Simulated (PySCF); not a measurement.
States of one metal complex from SC-NEVPT2 in the d shell, PySCF, above the ground state:

| 2S+1 | degeneracy | energy / cm⁻¹ | f (electric dipole) |
| --- | --- | --- | --- |
| 3 | 1 | 0 | – |
| 3 | 1 | 4756 | 7.4e-05 |
| 3 | 1 | 6586 | 1.4e-05 |
| 1 | 1 | 8750 | – |
| 1 | 1 | 8920 | – |
| 1 | 1 | 12781 | – |
| 1 | 1 | 15065 | – |
| 3 | 1 | 15203 | 3.9e-04 |
| 1 | 1 | 15351 | – |
| 3 | 1 | 18396 | 6.1e-04 |
| 3 | 1 | 18742 | 2.2e-05 |
| 3 | 1 | 21687 | 6.0e-05 |

Question: Which of these complexes, all computed at model or optimised geometries, gave the data?
A. [Ti(NCH)2]2+ (d2, linear)
B. MoCl4 (d2, tetrahedral)
C. [CrF6]2- (d2, octahedral)
D. V(NH2)3 (d2, trigonal planar)

Answer: D. V(NH2)3 (d2, trigonal planar) has 3A'', then 3A'' at 4756, 3A' at 6586 cm⁻¹ (NEVPT2). The others: MoCl4 (d2, tetrahedral) has 3A2, then 1E at 7751, 3T2 at 12146 cm⁻¹ (NEVPT2); [CrF6]2- (d2, octahedral) has 3T1g, then 1T2g at 13300, 1Eg at 13524 cm⁻¹ (NEVPT2); [Ti(NCH)2]2+ (d2, linear) has 3Φg, then 3Σg- at 1028, 3Πg at 1919 cm⁻¹ (NEVPT2).

The d shell alone is too small an active space for MoCl4 (an active orbital has only 0.63 squared overlap with the free ion's shell): its levels, fitted parameters, g values and moments show what this model gives and aren't sound predictions.

On V(NH2)3: NEVPT2 lifts 3A'' from 2458 to 4756 cm⁻¹; on the d shell alone such lifts tend to overshoot. NEVPT2 on the d shell alone tends to put d–d bands too high for such charged or covalently bound ions.

Timing: 4 timed runs behind this (inputs of 5 to 10 atoms) took 5.8 to 12 s of wall time each, on one thread of Arm Neoverse N1 or Arm Neoverse V1. The hosts were shared, so the times are rough.
